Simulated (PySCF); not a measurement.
A mixed set of molecules.

All values: CAM-B3LYP/def2-SVPD (PySCF) at GFN2-xTB geometries, gas phase, one conformer each. Core orbitals are frozen in the response; Δα² is half the sum of the squared differences of the principal polarisabilities.

Question: Rank by HOMO energy, highest first.
A. `C#C/C=C(F)/C=C/[SiH3]`
B. `CC(C)S(=O)(=O)O`
C. `O=S(F)F`
D. `[Si@H]([SiH2]C)(F)C(=O)OC`
E. `O=C1[SiH2]OC(=C=O)C1`
F. `O=COC1=CC(=O)[SiH2]1`

Answer: E (-7.71 eV), A (-7.92 eV), F (-8.05 eV), D (-9.24 eV), B (-10.43 eV), C (-11.72 eV).

Question: Rank by dipole moment, lowest first.
A. `[CH2:1]=[CH:2][C:3]1=[CH:4][Si@H:5]([F:6])[CH:7]=[CH:8]1` with C1–C2–C3–C4 179°
B. `[CH3:1][O:2][C:3](=[O:4])[Si@H:5]([F:6])[SiH2:7][CH3:8]` with C1–O2–C3–O4 1°, O2–C3–Si5–F6 -7°, C3–Si5–Si7–C8 -59°
C. `O=C=C1CC(=O)[SiH2]O1`
D. `[CH:1]#[C:2]/[CH:3]=[C:4]([F:5])/[CH:6]=[CH:7]/[SiH3:8]` with C3–C4–C6–C7 180°
E. `O=S(F)F`
F. `[O:1]=[CH:2][O:3][C:4]1=[CH:5][C:6](=[O:7])[SiH2:8]1` with O1–C2–O3–C4 0°, C2–O3–C4–C5 180°

Answer: B (0.70 D), C (1.17 D), D (1.33 D), E (1.94 D), A (2.20 D), F (4.30 D).

Question: Rank by HOMO–LUMO gap, highest first.
A. `O=S(F)F`
B. `CC(C)S(=O)(=O)O`
C. `C#C/C=C(F)/C=C/[SiH3]`
D. `C#C/C(F)=C(/C#N)CCl`
E. `[SiH2]([Si@@H](F)C(OC)=O)C`
F. `C1(OC=O)[SiH2]C(=O)C=1`

Answer: B (11.04 eV), A (10.70 eV), E (9.41 eV), D (7.45 eV), F (7.17 eV), C (6.97 eV).

All values together:

| SMILES | formula | μ (D) | HOMO (eV) | LUMO (eV) | α (Å³) | Δα (Å³) | electrons | α per electron (Å³) |
| --- | --- | --- | --- | --- | --- | --- | --- | --- |
| O=COC1=CC(=O)[SiH2]1 | C4H4O3Si | 4.30 | -8.05 | -0.87 | 11.89 | 6.95 | 66 | 0.180 |
| COC(=O)[Si@H](F)[SiH2]C | C3H9FO2Si2 | 0.70 | -9.24 | 0.17 | 14.48 | 4.22 | 80 | 0.181 |
| C#C/C=C(F)\C=C/[SiH3] | C6H7FSi | 1.39 | -7.97 | -1.00 | 16.29 | 14.86 | 66 | 0.247 |
| C=CC1=C[Si@H](F)C=C1 | C6H7FSi | 2.20 | -7.91 | -1.09 | 14.07 | 10.10 | 66 | 0.213 |
| O=C=C1CC(=O)[SiH2]O1 | C4H4O3Si | 1.17 | -7.71 | -0.69 | 11.50 | 6.33 | 66 | 0.174 |
| C#C/C=C(F)/C=C/[SiH3] | C6H7FSi | 1.33 | -7.92 | -0.95 | 17.35 | 19.04 | 66 | 0.263 |
| C#C/C(F)=C(/C#N)CCl | C6H3ClFN | 5.25 | -9.22 | -1.77 | 13.76 | 9.47 | 72 | 0.191 |
| CC(C)S(=O)(=O)O | C3H8O3S | 3.84 | -10.43 | 0.61 | 9.82 | 1.54 | 66 | 0.149 |
| O=S(F)F | F2OS | 1.94 | -11.72 | -1.02 | 4.05 | 1.08 | 42 | 0.097 |
| O=S(=O)(Cl)C1CCC1 | C4H7ClO2S | 4.58 | -10.47 | -0.40 | 12.41 | 3.41 | 80 | 0.155 |

Conformers: `[O:1]=[CH:2][O:3][C:4]1=[CH:5][C:6](=[O:7])[SiH2:8]1` with O1–C2–O3–C4 0°, C2–O3–C4–C5 180°; `[CH3:1][O:2][C:3](=[O:4])[Si@H:5]([F:6])[SiH2:7][CH3:8]` with C1–O2–C3–O4 1°, O2–C3–Si5–F6 -7°, C3–Si5–Si7–C8 -59°; `[CH:1]#[C:2]/[CH:3]=[C:4]([F:5])\[CH:6]=[CH:7]/[SiH3:8]` with C3–C4–C6–C7 180°; `[CH2:1]=[CH:2][C:3]1=[CH:4][Si@H:5]([F:6])[CH:7]=[CH:8]1` with C1–C2–C3–C4 179°; `[CH:1]#[C:2]/[CH:3]=[C:4]([F:5])/[CH:6]=[CH:7]/[SiH3:8]` with C3–C4–C6–C7 180°; `[CH:1]#[C:2]/[C:3]([F:4])=[C:5](/[C:6]#[N:7])[CH2:8][Cl:9]` with C3–C5–C8–Cl9 85°; `[CH3:1][CH:2]([CH3:3])[S:4](=[O:5])(=[O:6])[OH:7]` with C1–C2–S4–O5 -173°, C2–S4–O7–H -124°; `[O:1]=[S:2](=[O:3])([Cl:4])[CH:5]1[CH2:6][CH2:7][CH2:8]1` with O1–S2–C5–C6 42°, S2–C5–C6–C7 -96°, C5–C6–C7–C8 -11°, C6–C7–C8–C5 11°, S2–C5–C8–C7 98°.

Q: How closely does the mean polarisability follow the number of electrons in this set?

A: The correlation coefficient is 0.67; α per electron runs from 0.097 to 0.263 Å³.

Timing: 10 timed runs behind this (TDDFT CAM-B3LYP/def2-SVPD; inputs of 4 to 17 atoms) took 5.1 s to 2.3 min of wall time each (median 75 s), on one thread of various Arm Neoverse and Intel Xeon processors (where recorded). Some hosts were shared with other jobs, which can slow a run.
